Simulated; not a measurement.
Problem. All-electron atom: Lr45+ in [Kr] 4d10 4f12. Method: Dirac Kohn-Sham, PBE, spin-unpolarised, spherical densities, finite nucleus; open shells fill j = l - 1/2 first; Fermi nuclear charge, rms radius 5.95 fm (estimated from 0.836 A^(1/3) + 0.57 fm); computed with a radial shooting solver on a logarithmic mesh with Libxc functionals. Some entries of the table are withheld. Estimate them.

orbital  occ.  eigenvalue (hartree)  <r^2> (bohr^2)
1s1/2       2             -5698.834       0.0001871
2s1/2       2             -1166.187        0.002697
2p1/2       2             -1133.432             (1)
2p3/2       4             -882.1459             (2)
3s1/2       2             -351.6772         0.01750
3p1/2       2             -336.2556             (3)
3p3/2       4             -276.2910             (4)
3d3/2       4             -252.1991         0.01577
3d5/2       6             -240.9186         0.01730
4s1/2       2             -138.8264         0.07688
4p1/2       2             -131.5447         0.07504
4p3/2       4             -114.1952         0.09728
4d3/2       4             -102.8004         0.09219
4d5/2       6             -99.67331         0.09840
4f5/2       6             -84.96274         0.08317
4f7/2       6             -84.03217         0.08574

Solution. 
(1) 2p1/2 <r^2> (bohr^2): 0.001798
(2) 2p3/2 <r^2> (bohr^2): 0.002948
(3) 3p1/2 <r^2> (bohr^2): 0.01547
(4) 3p3/2 <r^2> (bohr^2): 0.02137

The calculation behind this took 0.12 s on one thread (processor not recorded).
